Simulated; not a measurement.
Reaction (formal exchange of groups at the Si–C bond): `F[SiH2]C=S` + `C[SiH](F)S` → `F[SiH2][SiH](F)S` + `CC=S`

Isolated molecules relaxed with PBE0-D4/def2-TZVP; ΔE leaves out vibrations. CCSD(T)/CBS adds triple-zeta CCSD(T) − MP2 to the extrapolated MP2 energy (def2 sets, frozen cores). Functionals use def2-TZVPP. One conformer a species, not always the lowest.

```json
{"level": "PBE-D4", "ΔE (kJ/mol)": "26.2", "difference from CCSD(T)/CBS": "-20.0"}
{"level": "r2SCAN-D4", "ΔE (kJ/mol)": "37.5", "difference from CCSD(T)/CBS": "-8.7"}
{"level": "r2SCANh-D4", "ΔE (kJ/mol)": "38.3", "difference from CCSD(T)/CBS": "-7.9"}
{"level": "ωB97X-V", "ΔE (kJ/mol)": "37.9", "difference from CCSD(T)/CBS": "-8.3"}
{"level": "revPBE", "ΔE (kJ/mol)": "26.6", "difference from CCSD(T)/CBS": "-19.6"}
{"level": "BLYP", "ΔE (kJ/mol)": "33.7", "difference from CCSD(T)/CBS": "-12.5"}
{"level": "LC-ωPBE", "ΔE (kJ/mol)": "37.6", "difference from CCSD(T)/CBS": "-8.6"}
{"level": "RPA@PBE/def2-TZVPP", "ΔE (kJ/mol)": "46.5", "difference from CCSD(T)/CBS": "0.3"}
{"level": "HF/def2-SVP", "ΔE (kJ/mol)": "40.0", "difference from CCSD(T)/CBS": "-6.2"}
{"level": "CCSD/def2-SVP", "ΔE (kJ/mol)": "38.5", "difference from CCSD(T)/CBS": "-7.7"}
{"level": "CCSD(T)/def2-SVP", "ΔE (kJ/mol)": "37.5", "difference from CCSD(T)/CBS": "-8.7"}
{"level": "CCSD(T)/def2-TZVPP", "ΔE (kJ/mol)": "47.1", "difference from CCSD(T)/CBS": "0.9"}
{"level": "SCS-MP2/def2-QZVPP", "ΔE (kJ/mol)": "51.0", "difference from CCSD(T)/CBS": "4.8"}
{"level": "HF/CBS(def2)", "ΔE (kJ/mol)": "43.6", "difference from CCSD(T)/CBS": "-2.6"}
{"level": "MP2/CBS(def2)", "ΔE (kJ/mol)": "52.0", "difference from CCSD(T)/CBS": "5.8"}
{"level": "CCSD/CBS(def2)", "ΔE (kJ/mol)": "46.3", "difference from CCSD(T)/CBS": "0.1"}
{"level": "CCSD(T)/CBS", "ΔE (kJ/mol)": "46.2", "difference from CCSD(T)/CBS": "0"}
```

Largest T1 diagnostic among the species: 0.016.

Leaving LDA and LC-ωPBE aside and taking each functional with its dispersion term where it has one, the values, not all of them listed here, spread over 21.6 kJ/mol, from PBE-D4 to ωB97M-V. In def2-TZVPP, CCSD(T) changes the Hartree–Fock value by +3.9 kJ/mol (the triples alone add −0.1 kJ/mol) and MP2 changes it by +9.6 kJ/mol. From PBE to PBE0 (25 % exact exchange), in def2-TZVPP and without D4, ΔE moves by +4.6 kJ/mol.

CCSD(T)/CBS has its own doubt, a few kJ/mol and more with outer-core shells, so smaller differences from it don't rank the levels.

Wall times of runs on species here (7 to 9 atoms): PBE-D4/def2-TZVPP single point (4 runs), 1 to 2.5 s each; LC-wPBE/def2-TZVPP single point (3 runs), 1 to 2.9 s each; r2SCANh-D4/def2-TZVPP single point (4 runs), 1.9 to 6 s each; B97M-V/def2-TZVPP single point (4 runs), 3.5 to 9.5 s each; PBE0-D4/def2-TZVP relaxation (4 runs), 6 to 38 s each; PBE0-D4/def2-TZVP vibrational analysis (4 runs), 28 s to 2.1 min each. They ran on 2 to 4 threads of Arm Neoverse V1 (where recorded). Some hosts were shared, and the program was a development build.
